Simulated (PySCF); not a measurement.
Start geometry of 4-bromophenylboronic acid, `OB(O)C1=CC=C(Br)C=C1` from GFN2-xTB (Å):
```
atom  x, y, z in Å
O1    -2.4708   -1.4440    0.2934
B2    -1.9393   -0.3135   -0.2324
O3    -2.6599    0.6146   -0.9078
C4    -0.3925   -0.0623   -0.0467
C5     0.2175    1.0805   -0.5645
C6     1.5720    1.3081   -0.4087
C7     2.3327    0.3771    0.2763
Br8    4.2027    0.6790    0.4985
C9     1.7634   -0.7676    0.8056
C10    0.4072   -0.9769    0.6390
H11   -3.4107   -1.5865    0.1750
H12   -3.5981    0.4531   -1.0149
H13   -0.3880    1.7983   -1.0959
H14    2.0339    2.1964   -0.8125
H15    2.3727   -1.4822    1.3382
H16   -0.0505   -1.8651    1.0459
```

Q: What comes out of this run: PySCF 2.14.0, PBE0-D3(BJ)/def2-SVP geometry optimisation, gas phase?

A: 
```
atom  x, y, z in Å
O1    -3.1962   -1.7816    0.0005
B2    -2.6648   -0.6392   -0.5246
O3    -3.3858    0.3013   -1.2021
C4    -1.1317   -0.3916   -0.3381
C5    -0.5180    0.7578   -0.8565
C6     0.8454    0.9883   -0.6969
C7     1.6120    0.0514   -0.0045
Br8    3.4624    0.3504    0.2203
C9     1.0353   -1.1026    0.5247
C10   -0.3300   -1.3120    0.3523
H11   -4.1403   -1.9013   -0.1318
H12   -4.3240    0.1173   -1.2983
H13   -1.1251    1.4878   -1.3979
H14    1.3152    1.8853   -1.1039
H15    1.6515   -1.8243    1.0636
H16   -0.7893   -2.2142    0.7641
```

The energy falls by 0.038 eV over 5 energy and gradient evaluations, the largest force component goes from 0.0147 to 2.0e-04 Eh/bohr, and the atoms move by 0.015 Å rms after alignment. The bond that changes most is C7–Br8 (aromatic C–Br carbon to aryl bromine), which shortens by 0.019 Å. Bonds longer at the end by more than 0.005 Å: 12 of 16; shorter: 2. Rotational constants go from 3713, 352.4, 321.9 to 3660, 353.5, 322.3 MHz. The orientation of the end geometry is arbitrary; only internal coordinates are fixed.

The run used 188 basis functions and 35 SCF cycles in all.

No frequency check. The numbers are those of one conformer.

The PBE0-D3(BJ)/def2-SVP geometry optimisation behind this (16 atoms in its input) needed 78 s of wall time on one thread of Arm Neoverse V2, with a peak memory of 0.98 GiB. The host was shared with other jobs, which can slow a run.
